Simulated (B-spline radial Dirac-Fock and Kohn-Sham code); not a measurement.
Auger decay of the M3 hole in Po

System: atomic polonium in the configuration 1s2 2s2 2p6 3s2 3p6 3d10 4s2 4p6 4d10 4f14 5s2 5p6 5d10 6s2 6p4.

The computed values come from a radial atomic solver: a relativistic independent-particle model: LDA orbitals of the hole state, radiative multipoles to third order, Auger rates from the Coulomb interaction with a continuum orbital, Dirac-Fock energies. Kinetic energies are configuration averages from the vacuum level; the two-hole energies are estimated from single-hole states.

```
transition  kinetic energy (eV)  width (meV)  share (%)
   M3-M5N4                72.91          701        6.5
   M3-M5N5                100.5          928        8.5
   M3-M4N6                278.0          216        2.0
   M3-M4N7                282.5          313        2.9
   M3-M4O3                    –          110        1.0
   M3-M5N6                390.7         2490       22.9
   M3-M5N7                398.2         3030       27.8
   M3-M5O1                405.8          240        2.2
   M3-M5O2                456.5          236        2.2
   M3-M5O3                    –          279        2.6
   M3-M5O4                560.4         77.1        0.7
   M3-M5O5                564.4          112        1.0
   M3-N1N3               1547.8         73.0        0.7
   M3-N2N3               1680.6         91.2        0.8
   M3-N3N3               1818.5          119        1.1
   M3-N3N4               2040.3          176        1.6
   M3-N3N5               2068.7          230        2.1
   M3-N2N7               2223.0         56.0        0.5
   M3-N3N6               2356.2          162        1.5
   M3-N3N7               2362.9          186        1.7
   M3-N4N7               2583.5         50.3        0.5
   M3-N5N6               2603.7         41.3        0.4
   M3-N6N7               2899.7          181        1.7
   M3-N7N7               2906.3         71.7        0.7
```

A dash stands for an energy that rests on an unreliable hole state.

Coster-Kronig rates are the weakest part of this model and often come out 1.5 to 2.5 times too large. The listed channels hold 94 % of the non-radiative rate. Summed by principal shells, of 10.9 eV in all: MMN 70.6 %, MNN 14.8 %, MMO 10.7 %, MNO 2.7 %, MMP 0.8 %.
